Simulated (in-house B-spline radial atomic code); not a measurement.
# Ionising Db⁷⁺ with different functionals

Computed with an all-electron radial atomic-structure program (B-spline basis): scalar-relativistic (spin-free X2C) Hamiltonian, Fermi nucleus of rms radius 5.95995 fm, spin-polarised at highest spin, spherical fractional occupations for the functionals, and exact exchange of hybrids averaged over the configuration. The ionisation energy is the difference of two self-consistent energies, [Rn] 5f12 → [Rn] 5f11, without Breit or QED terms; ε is the level of the shell that loses the electron (its least bound occupied spin orbital). There is no spin-orbit coupling in this Hamiltonian.

```csv
method,rung,ΔSCF (eV),-ε(5f) (eV)
PBE0,global hybrid,128.46,120.98
B3LYP,global hybrid,128.41,120.23
TPSSh,global hybrid,128.50,118.94
BHandHLYP,global hybrid,127.88,123.89
r2SCAN0,global hybrid,128.56,121.14
B97-1,global hybrid,128.47,120.41
HSE06,range-separated hybrid,128.41,120.51
wB97X,range-separated hybrid,128.30,123.22
CAM-B3LYP,range-separated hybrid,128.31,122.19
LC-wPBE,range-separated hybrid,128.51,123.20
```

**Question.** Among the functionals, which spreads more, the ΔSCF values or the orbital energies?

**Answer.** The orbital energies: ΔSCF values span about 0.68 eV and the orbital energies 4.94 eV; here energy differences depend much less on the functional than eigenvalues do.

**Question.** How do they compare with the NIST value?

**Answer.** NIST lists 126 eV ± 2.1 (tabulated theory, ground level to ground level). Errors run from +1.88 to +2.56 eV; all lie within about twice that uncertainty, so the table can't rank the methods.

Cost: 10 timed runs behind this took 0.93 to 3.7 s of wall time each (median 1.2 s), on one thread (processor not recorded).
